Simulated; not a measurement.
Basis sets compared for cis-[FeF2(en)2]+ (C₄H₁₆F₂FeN₄⁺). Total charge 1; sextet. Geometry PBE-D4/def2-SVP. The program on 2 threads of AMD EPYC 7R13 on a shared host and a share (18 GiB) of an NVIDIA H100 80GB HBM3; times are rough, and most runs start from earlier orbitals.

```xyz
27

C     2.1300    0.7465    1.7607
C     2.2340    1.9361    0.8112
C    -2.2163   -1.9442   -0.8465
C    -2.6639   -0.4876   -0.9215
F     1.7773   -1.2786   -0.4125
F    -0.1265    0.4850   -2.1697
Fe    0.3218   -0.1554   -0.5025
N     0.7520    0.1968    1.6901
N     1.8314    1.4972   -0.5344
N    -0.7734   -2.0054   -1.1288
N    -1.8293    0.3175    0.0067
H     0.1022    0.8055    2.2099
H     0.7206   -0.7235    2.1526
H     2.4137    1.0430    2.7922
H     2.8108   -0.0617    1.4287
H     1.5441    2.7448    1.1335
H     3.2607    2.3598    0.8413
H     2.5842    0.9612   -0.9921
H     1.5803    2.2704   -1.1636
H    -0.5875   -1.9136   -2.1390
H    -0.3271   -2.8758   -0.8126
H    -2.8220   -2.5656   -1.5404
H    -2.3875   -2.3452    0.1751
H    -2.4811   -0.0886   -1.9385
H    -3.7478   -0.3991   -0.6989
H    -2.1312    0.1592    0.9798
H    -1.9697    1.3211   -0.1808
```

Single mean-field runs in def2-TZVP are fitted with def2-universal-jkfit. Another isomer (sextet) lies 0.32 eV lower at PBE0-D4/def2-TZVP; other spin states weren't run for this one.

```json
{"level": "PBE-D4/def2-SVP", "functions": "251", "energy (Eh)": "-1842.9249", "HOMO (eV)": "-8.97", "LUMO (eV)": "-7.88", "wall time": "8 s"}
{"level": "PBE0-D4/def2-SVP", "functions": "251", "energy (Eh)": "-1842.9809", "HOMO (eV)": "-11.31", "LUMO (eV)": "-6.47", "wall time": "10 s"}
```

Problem. Estimate the rows for PBE-D4/def2-TZVP (with forces), PBE0-D4/def2-TZVP.

Solution. 
```json
{"level": "PBE-D4/def2-TZVP (with forces)", "functions": "451", "energy (Eh)": "-1843.7651", "HOMO (eV)": "-9.14", "LUMO (eV)": "-8.09", "wall time": "8 s"}
{"level": "PBE0-D4/def2-TZVP", "functions": "451", "energy (Eh)": "-1843.8098", "HOMO (eV)": "-11.37", "LUMO (eV)": "-6.56", "wall time": "9 s"}
```
